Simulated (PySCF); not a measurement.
**Question.** Give a PBE0-D3(BJ)/def2-SVP geometry of `C[C@@H](F)C[SiH]1O[SiH2]O[SiH2]O1`.

**Answer.** 
```
atom  x, y, z in Å
C1    -3.490    0.682   -0.607
C2    -2.139    0.541    0.051
F3    -2.332    0.079    1.351
C4    -1.194   -0.416   -0.651
Si5    0.326   -0.816    0.358
O6     1.448   -1.551   -0.638
Si7    3.064   -1.277   -0.899
O8     3.468    0.121   -0.093
Si9    2.577    1.185    0.824
O10    1.022    0.608    0.884
H11   -4.130    1.369   -0.035
H12   -3.382    1.076   -1.629
H13   -3.991   -0.296   -0.663
H14   -1.654    1.529    0.142
H15   -1.715   -1.360   -0.892
H16   -0.858    0.015   -1.609
H17    0.068   -1.707    1.515
H18    3.866   -2.405   -0.358
H19    3.302   -1.100   -2.356
H20    3.149    1.252    2.194
H21    2.576    2.523    0.176
```

Any rigid rotation of these coordinates is as good. Atoms count from 1 in this order. Si9 (oxygen-bound silicon) is tetrahedral (angles from 107.4° to 111.2°). The 6-membered ring Si5–O6–Si7–O8–Si9–O10 has internal angles of 106.5° to 132.5°; it is slightly puckered (a soft mode that the optimisation may not have finished), 0.05 Å rms from its mean plane, widest ring torsion 14°. Si7 (oxygen-bound silicon) is tetrahedral (angles from 107.4° to 111.1°). O10 (siloxane oxygen) is bent (angle 132.5°).

Bonds between heavy atoms (Å): C1–C2 1.510, C2–F3 1.392, C2–C4 1.518, C4–Si5 1.868, Si5–O6 1.671, O6–Si7 1.660, Si7–O8 1.664, O8–Si9 1.663, Si9–O10 1.661, Si5–O10 1.669.

Computed with PBE0-D3(BJ)/def2-SVP geometry optimisation, gas phase (PySCF).

Point group: C1 (no symmetry element, even within 0.4 Å). Stationary, but not proved a minimum. One conformer, not necessarily the lowest (C1–C2–C4–Si5 -169°, C2–C4–Si5–O6 -166°).

On one thread of an Arm Neoverse V2, no GPU, on a shared host, this took 3.5 min wall. These figures are those of the optimisation.
